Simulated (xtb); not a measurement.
xtb input:

```bash
xtb mol.xyz --gfn 2 --sp --chrg 0 --uhf 1
```
mol.xyz:
```
5

C      1.70161440    -0.25838259     0.02280429
C      0.66537847     0.51635584     0.01308827
Cl    -0.99344440    -0.10901309    -0.01506937
H      1.99597846    -1.29178882     0.02006940
H      0.69061921     1.59717185     0.02075454
```

Problem. What final total energy does it print?

Solution. -9.71538 Eh (GFN2-xTB).
